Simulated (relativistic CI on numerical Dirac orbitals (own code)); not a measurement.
Forbidden lines of Rf XIX

These numbers are calculated, not measured: Dirac-Coulomb-Breit CI, separate exchange-only KLI orbitals for each configuration, model QED (radiative potential, 1s self-energy scaled to tabulated hydrogen-like ionisation energies), unscaled Slater integrals (own radial code, finite nucleus).

Configuration list (outside the closed core [Xe] 4f14 5d10): 5f⁶6s², 5f⁵6s²6p, 5f⁸, 5f⁷6s, 5f⁶6s6p, 5f⁵6s²7s, 5f⁵6s²7p, 5f⁵6s²8s, 5f⁴6s²7s², 5f³6s²6p7s², 5f⁴6s6p7s², 5f³6s²7s²7p, 5f³6s²7s²8s. Double excitations out of closed p, d and f shells are left out; levels of such configurations are missing from the list, as are those of other unlisted configurations, and high levels can miss mixing partners.

```tsv
λ vac (Å)	Lower	Upper	Type	A (s⁻¹)	gf	Branching (%)
2066.1	5f⁶6s² ⁷F2 [3]	5f⁶6s² ⁵G2 [29]	M1	2.69e+02	8.61e-07	39.3
2351.1	5f⁶6s² ⁵D1 [2]	5f⁶6s² ³F2 [14]	M1	5.85e+02	2.42e-06	80.8
2453.3	5f⁵6s²6p ⁵H3 [4]	5f⁵6s²6p ⁵G4 [27]	M1	2.94e+02	2.39e-06	52.2
2505.6	5f⁶6s² ⁷F3 [5]	5f⁶6s² ⁵G2 [29]	M1	1.85e+02	8.70e-07	27.0
2900.8	5f⁶6s² ⁷F2 [3]	5f⁶6s² ³G3 [18]	M1	3.23e+02	2.85e-06	62.2
2919.0	5f⁶6s² ⁵G6 [7]	5f⁶6s² ⁵H5 [31]	M1	3.56e+02	5.00e-06	98.1
2939.0	5f⁶6s² ⁷F4 [6]	5f⁶6s² ⁵D3 [30]	M1	4.37e+01	3.96e-07	29.8
2946.1	5f⁵6s²6p ⁵H3 [4]	5f⁵6s²6p ⁵G3 [21]	M1	1.74e+02	1.59e-06	33.2
2998.5	5f⁶6s² ⁷F3 [5]	5f⁶6s² ⁵D2 [24]	M1	3.93e+02	2.65e-06	76.3
3179.3	5f⁶6s² ⁷F2 [3]	5f⁶6s² ⁷F1 [16]	M1	8.40e+02	3.82e-06	87.9
3189.9	5f⁶6s² ⁷F3 [5]	5f⁶6s² ⁷F4 [20]	M1	1.58e+02	2.17e-06	39.4
3202.1	5f⁶6s² ⁷F5 [10]	5f⁶6s² ⁵H4 [32]	M1	5.67e+01	7.85e-07	26.2
3280.8	5f⁶6s² ⁷F2 [3]	5f⁶6s² ³F2 [14]	M1	1.21e+02	9.78e-07	16.7
3455.7	5f⁶6s² ⁵D1 [2]	5f⁶6s² ⁷F0 [8]	M1	1.54e+03	2.76e-06	100.0
3778.8	5f⁶6s² ⁵G6 [7]	5f⁶6s² ⁵L7 [22]	M1	2.48e+02	7.96e-06	88.8
3848.5	5f⁶6s² ⁷F3 [5]	5f⁶6s² ³G3 [18]	M1	1.75e+02	2.72e-06	33.7
3948.3	5f⁶6s² ⁷F4 [6]	5f⁶6s² ⁷F4 [20]	M1	1.83e+02	3.84e-06	45.5
4030.0	5f⁵6s²6p ⁵H3 [4]	5f⁵6s²6p ⁷G2 [15]	M1	1.23e+02	1.50e-06	63.5
4487.9	5f⁵6s²6p ⁵G2 [9]	5f⁵6s²6p ⁵G3 [21]	M1	2.80e+02	5.91e-06	53.3
4742.7	5f⁵6s²6p ⁵H3 [4]	5f⁵6s²6p ⁵G3 [12]	M1	1.69e+02	4.00e-06	85.4
5020.8	5f⁵6s²6p ⁵H3 [4]	5f⁵6s²6p ⁷I4 [11]	M1	3.61e+02	1.23e-05	89.8
5082.4	5f⁵6s²6p ⁵G3 [12]	5f⁵6s²6p ⁵G4 [27]	M1	2.08e+02	7.26e-06	37.0
5580.2	5f⁶6s² ³F2 [14]	5f⁶6s² ⁵G2 [29]	M1	1.22e+02	2.86e-06	17.9
5966.5	5f⁶6s² ⁵D0 [1]	5f⁶6s² ⁵D1 [2]	M1	2.44e+02	3.90e-06	100.0
6612.1	5f⁵6s²6p ⁷I4 [11]	5f⁵6s²6p ⁷I5 [23]	M1	6.21e+01	4.48e-06	n/a
6720.6	5f⁶6s² ⁵G6 [7]	5f⁶6s² ⁷F6 [13]	M1	1.90e+02	1.68e-05	92.9
8296.9	5f⁶6s² ⁵D1 [2]	5f⁶6s² ⁷F2 [3]	M1	1.24e+02	6.42e-06	100.0
8632.9	5f⁶6s² ⁷F6 [13]	5f⁶6s² ⁵L7 [22]	M1	3.12e+01	5.22e-06	11.2
9737.4	5f⁵6s²6p ⁷I4 [11]	5f⁵6s²6p ⁷I5 [19]	M1	5.70e+01	8.91e-06	n/a
11778.5	5f⁶6s² ⁷F2 [3]	5f⁶6s² ⁷F3 [5]	M1	4.50e+01	6.55e-06	100.0
```

Terms are leading LS components. Brackets give the number of a level in order of energy, since labels repeat. The list gives strong lines, with weight on those to low levels, among the lowest 400 of 9657 levels, so that lines to higher ones, which can be the strongest, are missing. Levels whose partners in the same complex of configurations lie outside the list can be far off, and so can their lines. Rates are taken at the computed energies, electric ones in the length gauge.

At this charge transitions that keep the count of f electrons are usually good to a few per cent. Terms inside the open d or f shell come out 10 to 20 % too wide with unscaled integrals. Levels that differ in their count of f electrons can be misplaced by several ten thousand cm⁻¹, since the correlation energy of f electrons is missing or only estimated; rates across such gaps can be off by orders of magnitude.

LS names give the leading component of a level, which can be under half, so a name can repeat, a term be missing and a line seem to break the LS rules.

The run behind this needed 17 s (wall time) on one thread of Arm Neoverse V1. The host was shared, so the time is rough.
